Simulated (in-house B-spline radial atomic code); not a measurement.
Checks on a self-consistent run for U⁶⁺, [Kr] (4d3/2)4 (4d5/2)5 4f14 5s2 5p6 5d10 6s2 6p6 8s1. Method: Dirac-Hartree-Fock, average of the jj configuration, Fermi nucleus of rms radius 5.8571 fm. Calculated with an all-electron radial atomic-structure program (B-spline basis).

| orbital | q | ε (Eh) | <1/r> | <r²> | small-component weight |
| --- | --- | --- | --- | --- | --- |
| 1s1/2 | 2 | -4283.60843 | 122.408 | 0.000262036 | 0.12726 |
| 2s1/2 | 2 | -810.69707 | 30.9601 | 0.00385745 | 0.030015 |
| 2p1/2 | 2 | -780.95278 | 30.8798 | 0.00266425 | 0.030129 |
| 2p3/2 | 4 | -640.11475 | 22.7771 | 0.00382575 | 0.025494 |
| 3s1/2 | 2 | -211.05442 | 11.2822 | 0.0248956 | 0.010327 |
| 3p1/2 | 2 | -197.56564 | 11.179 | 0.0224101 | 0.010272 |
| 3p3/2 | 4 | -164.75559 | 9.04621 | 0.0284826 | 0.0089282 |
| 3d3/2 | 4 | -143.49876 | 8.92853 | 0.0214383 | 0.0087818 |
| 3d5/2 | 6 | -136.84534 | 8.4896 | 0.0231174 | 0.008428 |
| 4s1/2 | 2 | -58.47197 | 4.83642 | 0.114924 | 0.003743 |
| 4p1/2 | 2 | -52.39728 | 4.72651 | 0.114717 | 0.0036443 |
| 4p3/2 | 4 | -43.56014 | 4.01622 | 0.140871 | 0.003163 |
| 4d3/2 | 4 | -33.88675 | 3.83427 | 0.140021 | 0.0029479 |
| 4d5/2 | 5 | -32.24523 | 3.67102 | 0.150456 | 0.0028068 |
| 4f5/2 | 6 | -19.35970 | 3.40995 | 0.141213 | 0.0024645 |
| 4f7/2 | 8 | -18.85572 | 3.35461 | 0.145316 | 0.0024149 |
| 5s1/2 | 2 | -16.25074 | 2.14826 | 0.489232 | 0.0011991 |
| 5p1/2 | 2 | -13.74263 | 2.04469 | 0.528692 | 0.0011151 |
| 5p3/2 | 4 | -11.60255 | 1.78997 | 0.64247 | 0.00095609 |
| 5d3/2 | 4 | -7.73501 | 1.58499 | 0.791795 | 0.00077839 |
| 5d5/2 | 6 | -7.38631 | 1.54543 | 0.83799 | 0.00076356 |
| 6s1/2 | 2 | -5.03728 | 0.973553 | 2.09117 | 0.00034274 |
| 6p1/2 | 2 | -4.11381 | 0.901622 | 2.41051 | 0.00030326 |
| 6p3/2 | 4 | -3.62117 | 0.802894 | 2.90505 | 0.00025559 |
| 8s1/2 | 1 | -1.19499 | 0.293654 | 22.1858 | 5.3543e-05 |

Electron-electron repulsion V_ee = 9659.0063 hartree.

Q: What total energy follows from the eigenvalues?

A: The eigenvalues count the repulsion twice, so E = Σqε - V_ee = -18357.698 - 9659.006 = -28016.704 hartree; the run printed -28016.704.

Q: Does the Dirac virial theorem hold?

A: For a point nucleus E = -2c²Σq·w, with w the small-component weight. Here Σq·w = 0.74527 and c = 137.0360, so the ratio E/(-2c²Σq·w) is 1.000934; the finite nucleus accounts for the departure from 1.

Q: What diamagnetic shielding (Lamb formula) and susceptibility (Langevin formula) do the radii give?

A: σ = (α²/3)Σq<1/r> = 781.956/(3·137.036²) = 13880 ppm, and χ = -0.79199×10⁻⁶·Σq<r²> = -47.85×10⁻⁶ cm³/mol with Σq<r²> = 60.417 bohr². Both are non-relativistic formulas without the paramagnetism of open shells; for so heavy an element the full relativistic shielding is larger by tens of per cent and can be twice as large.

Timing: the run behind this needed 1.6 s of wall time on one thread (processor not recorded).
